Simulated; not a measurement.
Results of a calculation; reference values are marked as such.
Gd4+, configuration [Kr] 4d10 4f6 5s1 5p6 6s1 (not the ground configuration). Code: a radial shooting solver on a logarithmic mesh with Libxc functionals. Model: scalar-relativistic Kohn-Sham, PBE, spin-polarised, spherical densities, finite nucleus; open shells are filled with parallel spins first (spin-orbit coupling, left out, can overturn this in heavy ions); Fermi nuclear charge, rms radius 5.1569 fm.

Unscreened Slater integrals over Kohn-Sham orbitals (hartree). They are taken over the spin-up orbitals.

F0(6s,6s): 0.32524
F0(6s,4f): 0.42155
G3(6s,4f): 0.019948
F0(6s,5p): 0.39222
G1(6s,5p): 0.037117
F0(6s,5s): 0.39956
G0(6s,5s): 0.022598
F0(4f,4f): 1.1754
F2(4f,4f): 0.56615
F4(4f,4f): 0.35666
F6(4f,4f): 0.25699
F0(4f,5p): 0.75102
F2(4f,5p): 0.26325
G2(4f,5p): 0.12725
G4(4f,5p): 0.10159
F0(4f,5s): 0.82582
G3(4f,5s): 0.14867
F0(5p,5p): 0.62668
F2(5p,5p): 0.34041
F0(5p,5s): 0.66235
G1(5p,5s): 0.44786
F0(5s,5s): 0.70722

Derived for the open shells (J is the average intra-shell exchange parameter used in DFT+U). 4f: F4/F2 = 0.630, F6/F2 = 0.454, J = (286 F2 + 195 F4 + 250 F6)/6435 = 0.04595 hartree.

Timing: the run behind this took 0.19 s of wall time on one thread (processor not recorded).
